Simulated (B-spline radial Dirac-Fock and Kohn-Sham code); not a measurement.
## Magnetic form factor of the 5d shell of Rf³³⁺

System: the Rf³³⁺ ion in the configuration 1s2 2s2 2p6 3s2 3p6 3d10 4s2 4p6 4d10 4f14 5s2 5p6 5d3 (predicted ground configuration).

Input of the calculation (task.json; shells as n, l, electrons):

```json
{"items": [{
  "Z": 104,
  "q": 33,
  "cfg": [[1, 0, 2], [2, 0, 2], [2, 1, 6], [3, 0, 2], [3, 1, 6], [3, 2, 10], [4, 0, 2], [4, 1, 6], [4, 2, 10], [4, 3, 14], [5, 0, 2], [5, 1, 6], [5, 2, 3]],
  "A": 267,
  "rrms": 5.9532,
  "do": ["scatter"],
  "s": [0.0, 0.1, 0.11, 0.14, 0.16, 0.19, 0.23, 0.27, 0.33, 0.39, 0.46, 0.55, 0.66, 0.79, 0.94, 1.12, 1.33, 1.59, 1.9, 2.26, 2.7, 3.22, 3.83],
  "pz": [0, 0.1, 0.15, 0.22, 0.32, 0.46, 0.68, 1.0, 1.5, 2.2, 3.2, 4.6, 6.8, 10.0, 15.0, 22.0, 32.0, 47.0, 68.0, 100.0, 150.0],
  "hv_scatter": [1000, 5000, 10000, 17479.3, 30000, 50000, 200000, 500000]
}]}
```

Run with: `python xray_run.py task.json out`

Model: relativistic Hartree-Fock (Dirac-Fock) wave functions, averaged over the configuration. Program: a B-spline atomic structure program. ⟨j_K⟩ is the integral of the 5d radial density with the spherical Bessel function j_K(4πsr), s = sin θ/λ.

```tsv
s (Å⁻¹)	⟨j0⟩	⟨j2⟩	⟨j4⟩
0	1.0000	0.0000	0.0000
0.1	0.9708	0.0116	0.0000
0.11	0.9648	0.0140	0.0001
0.14	0.9435	0.0224	0.0002
0.16	0.9267	0.0289	0.0003
0.19	0.8980	0.0400	0.0006
0.23	0.8535	0.0570	0.0012
0.27	0.8029	0.0758	0.0022
0.33	0.7180	0.1063	0.0047
0.39	0.6258	0.1376	0.0086
0.46	0.5144	0.1723	0.0153
0.55	0.3745	0.2097	0.0276
0.66	0.2230	0.2380	0.0477
0.79	0.0878	0.2423	0.0758
0.94	-0.0012	0.2113	0.1072
1.12	-0.0287	0.1441	0.1318
1.33	-0.0006	0.0627	0.1328
1.59	0.0454	0.0015	0.0984
```

Radial moments of the shell: ⟨r²⟩ = 0.4008, ⟨r⁴⟩ = 0.2221, ⟨r⁶⟩ = 0.1551 in powers of bohr.
